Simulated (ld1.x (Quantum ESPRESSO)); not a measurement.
# Building the TM potential for La (LDA (PZ), scalar-relativistic).

La (Z = 57), norm-conserving Troullier–Martins (Kleinman–Bylander form), made with ld1.x (Quantum ESPRESSO) 7.5 (LDA (PZ), scalar-relativistic). Core [Kr] 4d10, reference 4f0 5s2 5p6 5d0 6s0 6p0 (charge +3). Waves: 5s (bound): rc 2.00 bohr; 5p (bound): rc 1.75 bohr; 4f (bound, empty): rc 1.50 bohr; 5d (bound, empty): rc 3.65 bohr. Local part: the d channel. Core correction: a·sin(br)/r model core, default radius (core density twice the valence density).

All-electron outer shells of the reference configuration (LDA (PZ), scalar-relativistic, ld1.x):

```csv
shell,level (eV),outermost node (bohr),outermost maximum (bohr)
4p,-223.04,0.34,0.63
4d,-127.23,0.32,0.68
5s,-61.90,0.77,1.39
5p,-44.91,0.83,1.58
4f,-27.65,–,0.75
5d,-23.49,0.94,2.05
6s,-20.34,1.80,3.18
6p,-15.74,2.06,3.69
```

Results:

```json
{
  "Cutoffs needed": "45 Ry and 70 Ry (the cutoffs (Ry, on a coarse ladder) from which the occupation-weighted sum of valence levels, in a spherical-Bessel basis at the reference potential, stays within 10 and 1 mRy of its value at 400 Ry) The cutoffs count occupied waves only; the empty 4f level needs 140 Ry at the loose tolerance.",
  "Ghost test": "ghost state, extra bound levels that the all-electron valence spectrum of the same l lacks: s at -85.0 eV; a true bound ghost makes a file unfit for plane-wave use (spherical-Bessel basis up to 400 Ry, 20 bohr box)",
  "Configuration tests": "6 of 9 tests not solved or not reliable; not counted: 4f1 5s2 5p6 5d0 6s2 6p0 (solver errors, printed error -779 eV); 4f0 5s2 5p6 5d0 6s2 6p1 (solver errors, printed error -705 eV); 4f0 5s2 5p6 5d1 6s2 6p0 (spin-polarised) (solver errors, printed error -23.2 eV); 3 more"
}
```

Generation and tests took about 3.6 s on one core of a shared server CPU.
